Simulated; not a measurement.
Start from `CB(C)CO` and change one element to get `[CH3][Al]([CH3])[CH2]O`.

PBE0-D4/def2-TZVP geometries, multiplicity 1. Each molecule was computed in one conformer, which needn't be the lowest.

| property | `CB(C)CO` |
| --- | --- |
| LUMO energy (PBE/def2-TZVPP) / eV | -1.41 |
| size of the dipole moment (ωB97M-V/def2-TZVPP) / D | 1.90 |
| HOMO energy (PBE/def2-TZVPP) / eV | -5.91 |
| LUMO energy (ωB97M-V/def2-TZVPP) / eV | 1.61 |
| HOMO energy (ωB97M-V/def2-TZVPP) / eV | -9.95 |
| HOMO energy (PBE0/def2-TZVPP) / eV | -7.53 |

(1) Give the same properties after the change, and the shifts. (An estimate is asked.)

Results:

(1) The program gave:
| property | `[CH3][Al]([CH3])[CH2]O` | shift |
| --- | --- | --- |
| LUMO energy (PBE/def2-TZVPP) / eV | -1.36 | 0.05 |
| size of the dipole moment (ωB97M-V/def2-TZVPP) / D | 1.98 | 0.08 |
| HOMO energy (PBE/def2-TZVPP) / eV | -5.40 | 0.51 |
| LUMO energy (ωB97M-V/def2-TZVPP) / eV | 0.94 | -0.67 |
| HOMO energy (ωB97M-V/def2-TZVPP) / eV | -9.13 | 0.82 |
| HOMO energy (PBE0/def2-TZVPP) / eV | -6.82 | 0.71 |

With PBE0 the HOMO rises by 0.71 eV and the LUMO falls by 0.20 eV, so the gap narrows by about 0.91 eV. PBE moves the HOMO by 0.51 eV and ωB97M-V by 0.82 eV. Dipoles are sizes alone; their direction can turn.

Positive LUMOs are unbound, so they and the gaps depend on the basis.

Wall-clock times of runs on species here (14 atoms): PBE0-D4/def2-TZVPP single point (2 runs), 4.2 to 4.8 s each; B97M-V/def2-TZVPP single point, 9.5 s; PBE0-D4/def2-TZVP relaxation (2 runs), 88 s to 1.7 min each; PBE0-D4/def2-TZVP vibrational analysis, 4.5 min. They ran on 4 threads of Arm Neoverse N1 or Intel Xeon Platinum 8259CL. The hosts were shared with other jobs. The program was a development build.
